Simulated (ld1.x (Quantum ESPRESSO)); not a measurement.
**LDA (PZ) TM dataset for Cd (Z = 48), fully relativistic all-electron reference.**

| Property | Result |
| --- | --- |
| Element | Cd (Z = 48) |
| Generator | ld1.x (Quantum ESPRESSO) 7.5 |
| Type | norm-conserving Troullier–Martins (Kleinman–Bylander form) |
| Functional | LDA (PZ) |
| Relativity | fully relativistic |
| Frozen core | [Ar] 3d10 |
| Valence charge | 20 |
| Reference configuration | 4s2 4p6 4d10 5s2 5p0 |
| Partial waves | 4s (bound): rc 0.80 bohr; 4p (bound): rc 1.60 bohr; 4d (bound): rc 1.00 bohr |
| Local potential | all-electron potential smoothed inside 0.60 bohr (lloc = -1) |
| Core correction | Bessel-smoothed model core inside 0.40 bohr |

Open shells are filled in proportion to 2j + 1 (rel_dist='average').

Occupied shells without a wave of their own: 5s. They enter only through the test configuration that unscreens the potential, and ld1.x also counts them in the model core charge.

**Question.** Is a potential produced?

**Answer.** No. ld1.x (Quantum ESPRESSO) 7.5 stopped with "run_pseudo: Errors in PS-KS equation": the pseudo-atom solver did not find the valence states with the expected number of nodes, which is the usual sign of a ghost state. Before that it printed "Warning: n=2, l=0 expected 1 nodes, found 2".

Timing: the calculation behind this lasted 1.2 s of wall time on one thread (processor not recorded).
